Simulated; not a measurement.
All-electron atom: V IV in [Ar] 3d2.

Calculated with a radial shooting solver on a logarithmic mesh with Libxc functionals: Dirac Kohn-Sham, BLYP, spin-unpolarised, spherical densities, point nucleus; open shells are shared between the two j in proportion to 2j + 1.

Energy parts (eV):
| part | energy |
|---|---|
| total | -25780.726 |
| kinetic | 26060.647 |
| electron-nucleus | -60714.009 |
| Hartree | 10084.780 |
| exchange-correlation | -1212.143 |

Orbitals (lengths in bohr, moments of r in powers of bohr; r(max) is where P^2 peaks; r(90%) holds 90 % of the orbital's charge):
1s1/2: occ. 2; eigenvalue (eV) -5400.438; r(90%) 0.119; r(max) 0.04349; <r^4> 0.00009067; small-component weight 6.80e-03
2s1/2: occ. 2; eigenvalue (eV) -637.5442; r(90%) 0.479; r(max) 0.2557; <r^4> 0.02217; small-component weight 1.20e-03
2p1/2: occ. 2; eigenvalue (eV) -542.9888; r(90%) 0.448; r(max) 0.2064; <r^4> 0.01719; small-component weight 1.18e-03
2p3/2: occ. 4; eigenvalue (eV) -535.8823; r(90%) 0.452; r(max) 0.2087; <r^4> 0.01779; small-component weight 1.17e-03
3s1/2: occ. 2; eigenvalue (eV) -103.5628; r(90%) 1.40; r(max) 0.8153; <r^4> 1.636; small-component weight 2.59e-04
3p1/2: occ. 2; eigenvalue (eV) -77.7247; r(90%) 1.52; r(max) 0.8332; <r^4> 2.246; small-component weight 2.27e-04
3p3/2: occ. 4; eigenvalue (eV) -76.8530; r(90%) 1.53; r(max) 0.8396; <r^4> 2.315; small-component weight 2.25e-04
3d3/2: occ. 0.8; eigenvalue (eV) -36.9883; r(90%) 1.97; r(max) 0.8491; <r^4> 6.543; small-component weight 1.48e-04
3d5/2: occ. 1.2; eigenvalue (eV) -36.9038; r(90%) 1.98; r(max) 0.8510; <r^4> 6.598; small-component weight 1.47e-04

The highest occupied level is 3d5/2 at -36.904 eV. The density falls to 0.001 e/bohr^3 at r = 2.81 bohr. For comparison, the ionisation energy in NIST's Atomic Spectra Database is 46.709 eV (measured). In exact Kohn-Sham theory the highest level is minus the ionisation energy, but local and semilocal functionals leave it too shallow, through self-interaction and a potential that decays too fast; potentials with the right tail come closer.

Beside tabulated values, note that spin-unpolarised runs miss the spin-polarisation part of the exchange energy of open shells.

Cost: the calculation behind this took 0.08 s of wall time on one thread (processor not recorded).
